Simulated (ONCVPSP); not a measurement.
Cutoff test, actinium (Ac), ONCV

* Element: Ac
* Generator: ONCVPSP 4.0.1
* Type: optimised norm-conserving Vanderbilt (ONCV)
* Functional: PBE
* Relativity: scalar-relativistic
* Frozen core: [Xe] 4f14 5d10
* Valence charge: 11
* Reference configuration: 6s2 6p6 6d1 7s1.75 7p0.25
* Partial waves: 6s+7s: rc 2.70 bohr, ncon 4, nbas 9, qcut 4.9 1/bohr, 2 projectors; 6p+7p: rc 2.65 bohr, ncon 4, nbas 7, qcut 5.4 1/bohr, 2 projectors; 6d: rc 2.85 bohr, ncon 4, nbas 9, qcut 3.3 1/bohr, 2 projectors, debl 2.8 Ha; f scattering state at 0.32 Ha: rc 2.45 bohr, ncon 4, nbas 7, qcut 4.9 1/bohr, 1 projector
* Local potential: polynomial inside 1.60 bohr (lpopt 4, dvloc0 0 Ha)
* Core correction: Teter function, fcfact 2.5, rcfact 1.6

In the f channel the program set the typed energies aside and used -0.010 Ha.

Task: For each optimised wave give the share of its norm inside rc, the residual kinetic energy above qcut (Ha) and the cutoffs (Ha) for errors of 10, 1, 0.1 and 0.01 mHa per electron.

Result:

```json
{"wave": "6s", "norm inside rc": "0.970", "residual KE": "4.6e-07", "10 mHa": "5.5", "1 mHa": "7.7", "0.1 mHa": "9.2", "0.01 mHa": "10.6"}
{"wave": "7s", "norm inside rc": "0.101", "residual KE": "9.5e-07", "10 mHa": "4.4", "1 mHa": "7.3", "0.1 mHa": "9.2", "0.01 mHa": "10.7"}
{"wave": "6p", "norm inside rc": "0.853", "residual KE": "3.2e-07", "10 mHa": "5.3", "1 mHa": "8.8", "0.1 mHa": "10.9", "0.01 mHa": "12.6"}
{"wave": "7p", "norm inside rc": "0.034", "residual KE": "1.5e-07", "10 mHa": "2.1", "1 mHa": "6.4", "0.1 mHa": "9.7", "0.01 mHa": "11.7"}
{"wave": "6d", "norm inside rc": "0.387", "residual KE": "1.2e-05", "10 mHa": "2.6", "1 mHa": "3.7", "0.1 mHa": "4.8", "0.01 mHa": "6.1"}
{"wave": "d projector 2", "norm inside rc": "0.178", "residual KE": "2.2e-03", "10 mHa": "5.2", "1 mHa": "6.5", "0.1 mHa": "29.4", "0.01 mHa": "46.6"}
{"wave": "f projector 1", "norm inside rc": "0.716", "residual KE": "1.3e-02", "10 mHa": "12.4", "1 mHa": "30.8", "0.1 mHa": "40.9", "0.01 mHa": "not reached"}
```

The occupied waves need 8.8 Ha and 11 Ha for 1 and 0.1 mHa. The cutoffs count occupied waves only; projector 1 of the f channel, the hardest unoccupied one, needs 31 Ha at the loose tolerance. Note: no bound ghost flagged; GHOST(+) flagged for s at 50.1 eV. 1 of 4 tests not solved or not reliable.

The ONCVPSP run behind this needed 5.6 s on one thread (processor not recorded).
